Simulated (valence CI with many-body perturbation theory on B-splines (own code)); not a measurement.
Results of a calculation; reference values are marked as such.
Run record, Pa X

Level of theory: valence CI with perturbative core correlation (CI+MBPT): four valence electrons over a frozen Dirac-Fock core [Xe] 4f14 5d10, a basis of 5 s, 5 p, 5 d, 5 f, 2 g functions for each j, with the one-electron correlation potential Σ1 (screened to all orders), the two-electron term Σ2, the three-electron term Σ3, model QED; selected single and double excitations, second order for the rest, scaled by the run's own slope (own B-spline code, finite nucleus).

Command, and the settings that its task file holds:

```sh
python run_cv.py task.json out
```

```
atom Pa  Z=91  mass_number=231  rms_radius_fm=5.6995
core [Xe] 4f14 5d10
valence 6s2 6p2
avg = 1
basis = S
breit = 0
cap = 10000
capref = 1200
cscale = 1
de = 0.0
dress = 0
eps = 2e-08
extrap = 1
h = 0.27
hh = 1
l2 = 3
lcore = 5
maxit = 60
n2 = 5
natural = 1
nlev = 20
nno = [2, 2, 3, 3, 2]
nroot = 26
nsp = [3, 3, 2, 2, 0]
pt2 = 1
qed = 1
rpa = 1
s1 = 1
s2 = 1
s3 = 1
screen = 1
tol = 2e-05
whole = 1
```

It took 2 min on 1 thread of Intel(R) Xeon(R) Platinum 8259CL CPU @ 2.50GHz (Skylake/Cascade Lake), on a shared host.

Log. The first blocks belong to the next ion, which gives the ionisation energy. Fields: 2J, parity (1 odd), roots, reference size, generating configurations, candidates as configurations/state functions, variational space P, stored matrix elements, Davidson steps; e2 is the range of second-order energies in hartree. The first line gives the box (bohr), its intervals, the orbitals and the steps of their self-consistent field. Window is the range of levels sought, series limit the energy at which the first omitted orbital would enter, core excitation an estimate of the first excitation out of the core, left out the lowest levels not solved, and shifts from estimates the range by which levels moved from their first estimate, all in cm⁻¹.

```
rmax 12.5 intervals 62 orbitals 39 references ['6s2 6p2', '5f 6s2 6p', '6s 6p3', '5f2 6s2', '6s2 6p 6d'] scf 6 t 3.0
2J=1 par=1 roots 2 ref 25 generators 9 cand 1894/2830 P 691/1000 nnz 0 it 0
2J=1 par=1 roots 2 ref 25 generators 32 cand 2632/4011 P 1261/1835 nnz 0 it 6
   second order: generators 52 cand 2597/4047 e2 -0.00001 -0.00000
reference levels 429, estimated 86, window 319354 1/cm; series limit 655363, core excitation 646927
2J=0 par=0 roots 3 ref 17 generators 11 cand 3886/7087 P 1756/2855 nnz 6.8e+05 it 4
2J=0 par=0 roots 3 ref 17 generators 33 cand 9022/19663 P 2997/5196 nnz 1.6e+06 it 5
   second order: generators 90 cand 18394/41619 e2 -0.00005 -0.00002
2J=2 par=0 roots 3 ref 33 generators 12 cand 5506/28435 P 1031/3541 nnz 1.5e+06 it 5
2J=2 par=0 roots 3 ref 33 generators 39 cand 11566/63023 P 2576/10000 nnz 8.4e+06 it 6
   second order: generators 91 cand 19514/113776 e2 -0.00010 -0.00005
2J=4 par=0 roots 6 ref 46 generators 26 cand 8038/61392 P 1029/3561 nnz 1.4e+06 it 5
2J=4 par=0 roots 6 ref 46 generators 71 cand 14882/115342 P 2235/10000 nnz 9.4e+06 it 7
   second order: generators 146 cand 21993/179215 e2 -0.00046 -0.00016
2J=6 par=0 roots 5 ref 35 generators 17 cand 5923/51545 P 856/3508 nnz 1.6e+06 it 5
2J=6 par=0 roots 5 ref 35 generators 58 cand 13082/118374 P 1875/9991 nnz 1e+07 it 8
   second order: generators 115 cand 20405/193598 e2 -0.00038 -0.00020
2J=8 par=0 roots 4 ref 25 generators 16 cand 7063/63160 P 897/3519 nnz 1.6e+06 it 5
2J=8 par=0 roots 4 ref 25 generators 48 cand 12399/112629 P 1939/9994 nnz 1e+07 it 6
   second order: generators 97 cand 18409/172669 e2 -0.00027 -0.00019
2J=4 par=1 roots 5 ref 54 generators 16 cand 5551/35929 P 1041/3571 nnz 1.5e+06 it 6
2J=4 par=1 roots 5 ref 54 generators 54 cand 14247/98362 P 2434/9995 nnz 8.8e+06 it 9
   second order: generators 104 cand 19672/147544 e2 -0.00028 -0.00009
2J=2 par=1 roots 2 ref 40 generators 13 cand 5081/24436 P 1295/3556 nnz 1.4e+06 it 5
2J=2 par=1 roots 2 ref 40 generators 36 cand 10116/51356 P 2929/9827 nnz 7.1e+06 it 6
   second order: generators 81 cand 16087/85123 e2 -0.00011 -0.00006
2J=10 par=0 roots 2 ref 10 generators 8 cand 4679/35118 P 708/3480 nnz 2e+06 it 4
2J=10 par=0 roots 2 ref 10 generators 28 cand 9854/84282 P 1744/9998 nnz 1.1e+07 it 5
   second order: generators 60 cand 15476/139631 e2 -0.00011 -0.00009
2J=6 par=1 roots 3 ref 53 generators 15 cand 5824/43554 P 1008/3571 nnz 1.5e+06 it 5
2J=6 par=1 roots 3 ref 53 generators 44 cand 12134/95753 P 2273/9996 nnz 8.7e+06 it 8
   second order: generators 93 cand 17350/151673 e2 -0.00028 -0.00021
2J=8 par=1 roots 2 ref 43 generators 11 cand 5132/40857 P 867/3556 nnz 1.6e+06 it 5
2J=8 par=1 roots 2 ref 43 generators 26 cand 9501/77786 P 1961/9987 nnz 9.8e+06 it 6
   second order: generators 59 cand 15334/137498 e2 -0.00022 -0.00012
2J=12 par=0 roots 1 ref 3 generators 6 cand 3174/25892 P 730/3493 nnz 2e+06 it 4
2J=12 par=0 roots 1 ref 3 generators 15 cand 7426/62868 P 1336/7339 nnz 6.6e+06 it 5
   second order: generators 36 cand 10761/86285 e2 -0.00009 -0.00009
left out: unestimated 450902, estimated 350426, shifts from estimates -8 to 49
operators 12.2
```

The Davidson iterations converged.

No measured spectrum was set against this ion. As an estimate, levels hold to about 250 cm⁻¹ or 0.2 % of their energy and the worst to 1 %, as in measured heavy ions of charge 2 to 7; those with d or f electrons hold less well.

```yaml
Valence_energy: -25.31476 hartree
Ionisation_energy: "138.56 eV (NIST: 137 ± 2.2 eV (theoretical))"
Reference_configurations_for_the_orbitals: 6s2 6p2, 5f 6s2 6p, 6s 6p3, 5f2 6s2, 6s2 6p 6d
Radial_orbitals: 39
Box_radius: 12.46 bohr
Largest_variational_space: 10000
Lowest_levels: (6s^2 6p1/2^2) J=0 0.0, (6s^2 6p1/2 6p3/2) J=1 87073, (6s^2 6p1/2 6p3/2) J=2 94025, (5f5/2 6s^2 6p1/2) J=3 162920, (5f5/2 6s^2 6p1/2) J=2 171070, (5f7/2 6s^2 6p1/2) J=3 174320, (5f7/2 6s^2 6p1/2) J=4 177130, (6s^2 6p3/2^2) J=2 189690, (6s^2 6p3/2^2) J=0 206130, (6s 6p1/2^2 6p3/2) J=2 243550, (5f5/2 6s^2 6p3/2) J=3 256850, (5f5/2 6s^2 6p3/2) J=4 262320, (5f5/2 6s^2 6p3/2) J=2 264500, (6s 6p1/2^2 6p3/2) J=1 267420 cm⁻¹
```

Levels are named by their leading jj configuration (3d3/2^4 stands for four electrons in 3d with j = 3/2), which in mixed levels can hold well under half, so a name can repeat and another be missing.
